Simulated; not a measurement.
Species: Bi2+. Configuration: [Xe] 4f14 5d9 6s2 6p1 7p1 (not the ground configuration). All-electron calculation, Dirac Kohn-Sham, RPBE, spin-unpolarised, spherical densities, finite nucleus; open shells are shared between the two j in proportion to 2j + 1; Fermi nuclear charge, rms radius 5.5211 fm. Program: a radial shooting solver on a logarithmic mesh with Libxc functionals.

Normalised radial functions P(r) = r R(r) (large component), r in bohr:

```
   r/bohr * 7p3/2 (the largest magnitude, 0.528, reaches the edge; | marks zero)
0.0006029                             *
0.0007075                             *
0.0008369                             *
0.0009821                             *
 0.001153                             *
 0.001363                             *
   0.0016                             *
 0.001878                             *
 0.002221                             *
 0.002606                             *
 0.003059                             *
 0.003618                             *
 0.004246                             *
 0.004983                             *
 0.005894                             *
 0.006917                             *
 0.008117                             |*
 0.009602                             |*
  0.01127                             |*
  0.01322                             |*
  0.01564                             | *
  0.01836                             | *
  0.02154                             | *
  0.02548                             |  *
   0.0299                             |  *
  0.03509                             |  *
  0.04151                             |  *
  0.04871                             | *
  0.05717                             | *
  0.06762                             *
  0.07936                            *|
  0.09313                           * |
   0.1102                         *   |
   0.1293                         *   |
   0.1517                          *  |
   0.1795                           * |
   0.2106                             |*
   0.2471                             |  *
   0.2924                             |    *
   0.3431                             |     *
   0.4026                             |   *
   0.4763                             *
   0.5589                         *   |
   0.6559                     *       |
   0.7759                    *        |
   0.9105                      *      |
    1.068                           * |
    1.264                             |    *
    1.483                             |          *
    1.741                             |             *
    2.059                             |             *
    2.416                             |         *
    2.836                             | *
    3.354                     *       |
    3.936           *                 |
    4.619    *                        |
    5.464  *                          |
    6.412      *                      |
    7.525             *               |
    8.901                    *        |
    10.45                         *   |
    12.26                            *|
     14.5                             *
    17.02                             *
```

7p3/2: eigenvalue -9.265 eV, 5 radial nodes at r = 0.0707, 0.200, 0.472, 1.13, 2.94 bohr, <r> = 5.53 bohr, 90 % of the charge inside 7.70 bohr.

Timing: the run behind this took 0.22 s on one thread (processor not recorded).
